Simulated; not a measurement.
All-electron atom: Hs2+ in [Rn] 5f14 6d5 7s1. Method: scalar-relativistic Kohn-Sham, B86b exchange with PBE correlation, spin-polarised, spherical densities, point nucleus; open shells are filled with parallel spins first (spin-orbit coupling, left out, can overturn this in heavy ions); computed with a radial shooting solver on a logarithmic mesh with Libxc functionals.

Normalised radial functions P(r) = r R(r), r in bohr:

| r | 6s down | 5f down | 7s up |
|---|---|---|---|
| 0.002168 | 0.1731 | 0.0000 | 0.0665 |
| 0.003449 | 0.1820 | 0.0000 | 0.0699 |
| 0.005485 | 0.1557 | 0.0001 | 0.0598 |
| 0.008723 | 0.0692 | 0.0003 | 0.0266 |
| 0.01387 | -0.0847 | 0.0014 | -0.0326 |
| 0.02206 | -0.2382 | 0.0068 | -0.0915 |
| 0.03509 | -0.2041 | 0.0299 | -0.0783 |
| 0.05581 | 0.1404 | 0.1113 | 0.0543 |
| 0.08876 | 0.3490 | 0.3218 | 0.1337 |
| 0.1412 | -0.2074 | 0.6266 | -0.0812 |
| 0.2245 | -0.3751 | 0.5919 | -0.1398 |
| 0.3571 | 0.6183 | -0.2543 | 0.2396 |
| 0.5679 | -0.0146 | -1.1645 | -0.0479 |
| 0.9032 | -1.2092 | -1.0338 | -0.3755 |
| 1.437 | -0.6602 | -0.4090 | 0.3258 |
| 2.285 | -0.0882 | -0.0734 | 0.7645 |
| 3.634 | -0.0022 | -0.0046 | 0.3703 |
| 5.779 | 0.0000 | -0.0001 | 0.0481 |

6s down: eigenvalue -123.94 eV, 5 radial nodes at r = 0.0110, 0.0477, 0.124, 0.270, 0.566 bohr, <r> = 1.02 bohr, 90 % of the charge inside 1.43 bohr. 5f down: eigenvalue -61.635 eV, 1 radial node at r = 0.321 bohr, <r> = 0.797 bohr, 90 % of the charge inside 1.22 bohr. 7s up: eigenvalue -25.152 eV, 6 radial nodes at r = 0.0110, 0.0477, 0.124, 0.268, 0.549, 1.21 bohr, <r> = 2.45 bohr, 90 % of the charge inside 3.49 bohr.

The run behind this took 0.35 s of wall time on one thread (processor not recorded).
